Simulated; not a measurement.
Results of a calculation; reference values are marked as such.
Nb XII, configuration [Ar] 3d9 4s2 5s1 (not the ground configuration). Code: a radial shooting solver on a logarithmic mesh with Libxc functionals. Model: scalar-relativistic Kohn-Sham, exchange-only B88, spin-polarised, spherical densities, finite nucleus; open shells are filled with parallel spins first (spin-orbit coupling, left out, can overturn this in heavy ions); Fermi nuclear charge, rms radius 4.324 fm.

Normalised radial functions P(r) = r R(r), r in bohr:

```
   r/bohr * 4s up, o 4s down, + 5s up (the largest magnitude, 1.18, reaches the edge; | marks zero, & curves that meet)
 0.001598                             |&
 0.002097                             |+&
 0.002731                             |+&
 0.003585                             | +&
 0.004668                             | +&
 0.006127                             | + &
 0.007978                             |  + &
  0.01047                             |  + &
  0.01363                             |   + &
   0.0179                             |   + &
   0.0233                             |  +  &
  0.03059                             |  +&
  0.03983                             |+&
  0.05186                           &+|
  0.06808                       & +   |
  0.08864                    &  +     |
   0.1164                   &   +     |
   0.1515                       &  +  |
   0.1989                             | +&
    0.259                             |      +    &
   0.3399                             |        +      &
   0.4426                             |   +    &
   0.5809                     &+      |
   0.7564      &         +            |
   0.9929  &                  +       |
    1.293          &                  |       +
    1.684                    &        |                   +
     2.21                           & |                 +
    2.877                             &       +
    3.777                             & +
    4.918                             &
```

4s up: eigenvalue -249.35 eV, 3 radial nodes at r = 0.0457, 0.184, 0.517 bohr, <r> = 0.997 bohr, 90 % of the charge inside 1.42 bohr. 4s down: eigenvalue -248.30 eV, 3 radial nodes at r = 0.0457, 0.184, 0.517 bohr, <r> = 0.996 bohr, 90 % of the charge inside 1.42 bohr. 5s up: eigenvalue -130.41 eV, 4 radial nodes at r = 0.0457, 0.182, 0.491, 1.15 bohr, <r> = 1.84 bohr, 90 % of the charge inside 2.55 bohr.

Cost: the run behind this took 0.17 s (wall time) on one thread (processor not recorded).
